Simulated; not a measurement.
The manganese ion Mn15+, 10 electrons, occupied as [He] 2s2 2p5 3s1 (not the ground configuration). All-electron calculation, scalar-relativistic Kohn-Sham, LDA (Slater exchange, Perdew-Wang correlation), spin-polarised, spherical densities, finite nucleus; open shells are filled with parallel spins first; Fermi nuclear charge, rms radius 3.7057 fm. Program: a radial shooting solver on a logarithmic mesh with Libxc functionals.

Normalised radial functions P(r) = r R(r), r in bohr:

```
   r/bohr * 1s down, o 2s up, + 3p up (the largest magnitude, 3.63, reaches the edge; | marks zero, & curves that meet)
   0.0035                             + o   *
 0.004897                             +  o    *
 0.006853                             +  o       *
 0.009513                             +   o         *
  0.01331                             +    o            *
  0.01863                             |+     o              *
  0.02586                             |+     o                 *
  0.03618                             | +    o                   *
  0.05063                             |  +  o                   *
  0.07029                             | o +                 *
  0.09836                          o  |    +          *
   0.1376                   o         |     +  *
   0.1911               o             |  * +
   0.2674              o              |&
   0.3741                   o     +   *
   0.5194                    +   o    *
   0.7268                   +        o*
    1.017                        +    &
    1.412                           + &
    1.976                             &
```

1s down: eigenvalue -6973.4 eV, 0 radial nodes, <r> = 0.0609 bohr, 90 % of the charge inside 0.109 bohr. 2s up: eigenvalue -1245.5 eV, 1 radial node at r = 0.0820 bohr, <r> = 0.272 bohr, 90 % of the charge inside 0.419 bohr. 3p up (empty): eigenvalue -435.92 eV, 1 radial node at r = 0.293 bohr, <r> = 0.671 bohr, 90 % of the charge inside 0.991 bohr.

Timing: the run behind this took 0.06 s on one thread (processor not recorded).
